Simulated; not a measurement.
def2 core potentials replace the inner electrons of Sn.

Method: B3LYP-D3(BJ)/def2-SVP run with an electronic-structure code. No frequencies were computed at this level.

Input:
```yaml
crystal:
  periodic: [false, false, false]
  atoms:
    - { symbol: Sn, position_ang: [0.504939, -0.57594, -0.351921] }
    - { symbol: Sn, position_ang: [0.127761, -2.983608, -2.762301] }
    - { symbol: Sn, position_ang: [-2.074506, -0.452495, -2.606719] }
    - { symbol: Sn, position_ang: [-2.080766, -2.826425, -0.235282] }
    - { symbol: O, position_ang: [1.275598, -1.885391, -1.659771] }
    - { symbol: O, position_ang: [-0.786751, 0.454288, -1.529554] }
    - { symbol: O, position_ang: [-0.79369, -1.754448, 0.674333] }
    - { symbol: O, position_ang: [-3.034628, -1.569105, -1.35457] }
    - { symbol: O, position_ang: [-1.029232, -3.861605, -1.497721] }
    - { symbol: O, position_ang: [-1.024107, -1.714746, -3.641905] }
    - { symbol: H, position_ang: [0.927818, -3.993499, -3.773294] }
    - { symbol: H, position_ang: [-3.050015, 0.472931, -3.54123] }
    - { symbol: H, position_ang: [-3.064055, -3.76247, 0.68023] }
    - { symbol: C, position_ang: [1.571719, 0.7681, 1.014307] }
    - { symbol: C, position_ang: [0.580755, 1.666772, 1.705221] }
    - { symbol: C, position_ang: [1.348819, 2.543927, 2.6528] }
    - { symbol: C, position_ang: [1.469814, 3.849554, 2.510036] }
    - { symbol: H, position_ang: [2.277058, 1.311602, 0.393593] }
    - { symbol: H, position_ang: [2.100033, 0.108413, 1.696319] }
    - { symbol: H, position_ang: [0.048329, 2.280423, 0.976556] }
    - { symbol: H, position_ang: [-0.143138, 1.068811, 2.265218] }
    - { symbol: H, position_ang: [1.818243, 2.03025, 3.480559] }
    - { symbol: H, position_ang: [2.018595, 4.448761, 3.215708] }
    - { symbol: H, position_ang: [1.011407, 4.375699, 1.689289] }
basis:
  gaussian: { orbitals: def2-svp }
hamiltonian:
  xc: b3lyp
  dispersion: d3bj
relax:
  max_steps: 150
```

Output:

```
Functional definition: B3LYP
3531 factors; integrals over basis functions are off by at most 2.9e-4 eV
mean field evaluation 1: about -39876.3463 eV, gradient 1.4e2 eV
mean field evaluation 2: about -39777.8697 eV, gradient 2.6e2 eV
mean field evaluation 4: about -39915.2362 eV, gradient 1.7e1 eV
mean field evaluation 8: about -39915.8936 eV, gradient 5.9e-1 eV
mean field evaluation 16: about -39916.0544 eV, gradient 6.6e-4 eV
mean field -39916.05442549 eV, -1466.8879440635 hartree, gradient 3.7e-5 eV, S^2 0.000000; 0 other end points of the search recorded, 0 dependent functions left out
reference -39916.05487374 eV, -1466.8879605363 hartree; 85, 85 occupied and 209, 209 virtual orbitals, 3531 factors
relax step   1: F+E_penalty+E_count = -39917.78528656 eV  Δ(F+E_penalty+E_count) = +0.000e0 eV  max|allowed force component| = 1.680e0 eV/Å  Δτ_max = 0.0000 Å  (33 SCF iters, accepted)
these checks for a lower state are left out or cut short: starts, cluster_reference, orbital_swaps, neighbouring_geometries, increment
3531 factors; integrals over basis functions are off by at most 3.5e-4 eV
mean field -39916.72106221 eV, -1466.9124425108 hartree, gradient 1.6e-5 eV, S^2 0.000000; 0 other end points of the search recorded, 0 dependent functions left out
reference -39916.72151539 eV, -1466.9124591648 hartree; 85, 85 occupied and 209, 209 virtual orbitals, 3531 factors
relax step   2: F+E_penalty+E_count = -39918.42507047 eV  Δ(F+E_penalty+E_count) = -6.398e-1 eV  max|allowed force component| = 3.714e-1 eV/Å  Δτ_max = 0.1532 Å  (34 SCF iters, accepted)
these checks for a lower state are left out or cut short: starts, cluster_reference, orbital_swaps, neighbouring_geometries, increment
3531 factors; integrals over basis functions are off by at most 3.4e-4 eV
mean field evaluation 32: about -39916.7516 eV, gradient 3.4e-4 eV
mean field -39916.75163934 eV, -1466.9135661998 hartree, gradient 1.7e-5 eV, S^2 0.000000; 0 other end points of the search recorded, 0 dependent functions left out
reference -39916.75209395 eV, -1466.9135829062 hartree; 85, 85 occupied and 209, 209 virtual orbitals, 3531 factors
relax step   3: F+E_penalty+E_count = -39918.45125955 eV  Δ(F+E_penalty+E_count) = -2.619e-2 eV  max|allowed force component| = 3.480e-1 eV/Å  Δτ_max = 0.1243 Å  (35 SCF iters, accepted)
these checks for a lower state are left out or cut short: starts, cluster_reference, orbital_swaps, neighbouring_geometries, increment
3531 factors; integrals over basis functions are off by at most 3.4e-4 eV
mean field -39916.74281039 eV, -1466.9132417418 hartree, gradient 2.4e-5 eV, S^2 0.000000; 0 other end points of the search recorded, 0 dependent functions left out
reference -39916.74326803 eV, -1466.9132585596 hartree; 85, 85 occupied and 209, 209 virtual orbitals, 3531 factors
relax step   4: F+E_penalty+E_count = -39918.43138870 eV  Δ(F+E_penalty+E_count) = +1.987e-2 eV  max|allowed force component| = 3.611e-1 eV/Å  Δτ_max = 0.2000 Å  (33 SCF iters, rejected (line search))
these checks for a lower state are left out or cut short: starts, cluster_reference, orbital_swaps, neighbouring_geometries, increment
3531 factors; integrals over basis functions are off by at most 3.4e-4 eV
mean field -39916.77035759 eV, -1466.9142540829 hartree, gradient 1.3e-5 eV, S^2 0.000000; 0 other end points of the search recorded, 0 dependent functions left out
reference -39916.77081305 eV, -1466.9142708204 hartree; 85, 85 occupied and 209, 209 virtual orbitals, 3531 factors
relax step   5: F+E_penalty+E_count = -39918.46713600 eV  Δ(F+E_penalty+E_count) = -1.588e-2 eV  max|allowed force component| = 1.605e-1 eV/Å  Δτ_max = 0.0781 Å  (35 SCF iters, accepted)
these checks for a lower state are left out or cut short: starts, cluster_reference, orbital_swaps, neighbouring_geometries, increment
3531 factors; integrals over basis functions are off by at most 3.4e-4 eV
mean field -39916.77136823 eV, -1466.9142912231 hartree, gradient 1.4e-5 eV, S^2 0.000000; 0 other end points of the search recorded, 0 dependent functions left out
reference -39916.77182386 eV, -1466.9143079670 hartree; 85, 85 occupied and 209, 209 virtual orbitals, 3531 factors
relax step   6: F+E_penalty+E_count = -39918.46775261 eV  Δ(F+E_penalty+E_count) = -6.166e-4 eV  max|allowed force component| = 1.106e-1 eV/Å  Δτ_max = 0.0313 Å  (35 SCF iters, accepted)
these checks for a lower state are left out or cut short: starts, cluster_reference, orbital_swaps, neighbouring_geometries, increment
3531 factors; integrals over basis functions are off by at most 3.4e-4 eV
mean field -39916.77355710 eV, -1466.9143716626 hartree, gradient 1.2e-5 eV, S^2 0.000000; 0 other end points of the search recorded, 0 dependent functions left out
reference -39916.77401296 eV, -1466.9143884149 hartree; 85, 85 occupied and 209, 209 virtual orbitals, 3531 factors
relax step   7: F+E_penalty+E_count = -39918.46920149 eV  Δ(F+E_penalty+E_count) = -1.449e-3 eV  max|allowed force component| = 6.167e-2 eV/Å  Δτ_max = 0.0327 Å  (36 SCF iters, accepted)
these checks for a lower state are left out or cut short: starts, cluster_reference, orbital_swaps, neighbouring_geometries, increment
3531 factors; integrals over basis functions are off by at most 3.4e-4 eV
mean field evaluation 64: about -39916.6173 eV, gradient 1.5e0 eV
mean field -39916.77317159 eV, -1466.9143574955 hartree, gradient 1.3e-5 eV, S^2 0.000000; 0 other end points of the search recorded, 0 dependent functions left out
reference -39916.77362757 eV, -1466.9143742523 hartree; 85, 85 occupied and 209, 209 virtual orbitals, 3531 factors
relax step   8: F+E_penalty+E_count = -39918.46903091 eV  Δ(F+E_penalty+E_count) = +1.706e-4 eV  max|allowed force component| = 9.226e-2 eV/Å  Δτ_max = 0.0510 Å  (34 SCF iters, rejected (line search))
these checks for a lower state are left out or cut short: starts, cluster_reference, orbital_swaps, neighbouring_geometries, increment
3531 factors; integrals over basis functions are off by at most 3.4e-4 eV
mean field -39916.77475730 eV, -1466.9144157692 hartree, gradient 1.2e-5 eV, S^2 0.000000; 0 other end points of the search recorded, 0 dependent functions left out
reference -39916.77521329 eV, -1466.9144325263 hartree; 85, 85 occupied and 209, 209 virtual orbitals, 3531 factors
relax step   9: F+E_penalty+E_count = -39918.47040903 eV  Δ(F+E_penalty+E_count) = -1.208e-3 eV  max|allowed force component| = 2.227e-2 eV/Å  Δτ_max = 0.0247 Å  (36 SCF iters, accepted)
these checks for a lower state are left out or cut short: starts, cluster_reference, orbital_swaps, neighbouring_geometries, increment
3531 factors; integrals over basis functions are off by at most 3.4e-4 eV
mean field -39916.77766049 eV, -1466.9145224594 hartree, gradient 1.2e-5 eV, S^2 0.000000; 0 other end points of the search recorded, 0 dependent functions left out
reference -39916.77811702 eV, -1466.9145392366 hartree; 85, 85 occupied and 209, 209 virtual orbitals, 3531 factors
relax step  10: F+E_penalty+E_count = -39918.47150704 eV  Δ(F+E_penalty+E_count) = -1.098e-3 eV  max|allowed force component| = 4.857e-2 eV/Å  Δτ_max = 0.0554 Å  (35 SCF iters, accepted)
these checks for a lower state are left out or cut short: starts, cluster_reference, orbital_swaps, neighbouring_geometries, increment
3531 factors; integrals over basis functions are off by at most 3.4e-4 eV
mean field -39916.77909257 eV, -1466.9145750871 hartree, gradient 1.2e-5 eV, S^2 0.000000; 0 other end points of the search recorded, 0 dependent functions left out
reference -39916.77954939 eV, -1466.9145918753 hartree; 85, 85 occupied and 209, 209 virtual orbitals, 3531 factors
relax step  11: F+E_penalty+E_count = -39918.47190795 eV  Δ(F+E_penalty+E_count) = -4.009e-4 eV  max|allowed force component| = 4.197e-2 eV/Å  Δτ_max = 0.0378 Å  (35 SCF iters, accepted)
these checks for a lower state are left out or cut short: starts, cluster_reference, orbital_swaps, neighbouring_geometries, increment
3531 factors; integrals over basis functions are off by at most 3.4e-4 eV
mean field evaluation 96: about -39916.7800 eV, gradient 9.8e-6 eV
mean field -39916.78000980 eV, -1466.9146087949 hartree, gradient 9.8e-6 eV, S^2 0.000000; 0 other end points of the search recorded, 0 dependent functions left out
reference -39916.78046676 eV, -1466.9146255878 hartree; 85, 85 occupied and 209, 209 virtual orbitals, 3531 factors
relax step  12: F+E_penalty+E_count = -39918.47211927 eV  Δ(F+E_penalty+E_count) = -2.113e-4 eV  max|allowed force component| = 1.387e-2 eV/Å  Δτ_max = 0.0146 Å  (28 SCF iters, accepted)
these checks for a lower state are left out or cut short: starts, cluster_reference, orbital_swaps, neighbouring_geometries, increment
3531 factors; integrals over basis functions are off by at most 3.4e-4 eV
mean field -39916.78004680 eV, -1466.9146101544 hartree, gradient 1.5e-5 eV, S^2 0.000000; 0 other end points of the search recorded, 0 dependent functions left out
reference -39916.78050371 eV, -1466.9146269458 hartree; 85, 85 occupied and 209, 209 virtual orbitals, 3531 factors
relax step  13: F+E_penalty+E_count = -39918.47217368 eV  Δ(F+E_penalty+E_count) = -5.441e-5 eV  max|allowed force component| = 9.331e-3 eV/Å  Δτ_max = 0.0074 Å  (27 SCF iters, accepted)
3531 factors; integrals over basis functions are off by at most 3.4e-4 eV
mean field -39916.78004680 eV, -1466.9146101544 hartree, gradient 1.5e-5 eV, S^2 0.000000; 1 other end points of the search recorded, 0 dependent functions left out
reference -39916.78050371 eV, -1466.9146269458 hartree; 85, 85 occupied and 209, 209 virtual orbitals, 3531 factors
Total energy: -39918.47263059 eV, -1466.9768114618 hartree
Atom 0 at     0.339155    -0.559155    -0.292053 Å, force     0.001518     0.000779    -0.000216 eV/Å
Atom 1 at     0.216203    -2.963362    -2.738427 Å, force    -0.003798     0.001589     0.001895 eV/Å
Atom 2 at    -2.132252    -0.470435    -2.680819 Å, force     0.001654    -0.004239    -0.000107 eV/Å
Atom 3 at    -2.168293    -2.911131    -0.280331 Å, force     0.002560    -0.000133    -0.003124 eV/Å
Atom 4 at     1.295973    -1.797563    -1.535675 Å, force    -0.000040     0.000488    -0.000029 eV/Å
Atom 5 at    -0.874690     0.500092    -1.483118 Å, force    -0.001027    -0.000253     0.000843 eV/Å
Atom 6 at    -0.906628    -1.749455     0.729312 Å, force    -0.001832     0.000552    -0.000547 eV/Å
Atom 7 at    -3.174119    -1.663816    -1.468340 Å, force    -0.001000     0.002242     0.001108 eV/Å
Atom 8 at    -1.008337    -3.959509    -1.519860 Å, force     0.001677    -0.000281     0.000300 eV/Å
Atom 9 at    -0.974523    -1.709832    -3.731939 Å, force     0.001482     0.000188    -0.000546 eV/Å
Atom 10 at     1.146832    -3.968321    -3.746050 Å, force     0.000464    -0.000059    -0.000230 eV/Å
Atom 11 at    -3.103315     0.537604    -3.646579 Å, force    -0.000742     0.000509     0.000441 eV/Å
Atom 12 at    -3.168440    -3.877812     0.697952 Å, force    -0.000282     0.000348     0.000892 eV/Å
Atom 13 at     1.522613     0.705750     0.977448 Å, force    -0.003948     0.003927     0.004360 eV/Å
Atom 14 at     0.629205     1.680301     1.762831 Å, force     0.002314    -0.002150    -0.009331 eV/Å
Atom 15 at     1.443844     2.583701     2.646468 Å, force     0.007263     0.000819     0.008104 eV/Å
Atom 16 at     1.520058     3.911205     2.522582 Å, force     0.004420     0.004469     0.003466 eV/Å
Atom 17 at     2.231807     1.237631     0.326177 Å, force     0.001444     0.000471    -0.000843 eV/Å
Atom 18 at     2.098790     0.041476     1.639477 Å, force     0.000393     0.000688     0.000925 eV/Å
Atom 19 at     0.025512     2.284094     1.065951 Å, force    -0.001144    -0.000872     0.003893 eV/Å
Atom 20 at    -0.081825     1.102746     2.380210 Å, force    -0.002072     0.001232    -0.001003 eV/Å
Atom 21 at     2.024151     2.085592     3.434378 Å, force    -0.001483    -0.003627     0.000216 eV/Å
Atom 22 at     2.138353     4.515088     3.192766 Å, force    -0.005298    -0.008164    -0.007921 eV/Å
Atom 23 at     0.959928     4.444909     1.747538 Å, force    -0.002523     0.001476    -0.002544 eV/Å
Dipole moment:     0.176117     0.193491     0.211532 e Å
```

Cost: very roughly 11 core-minutes.
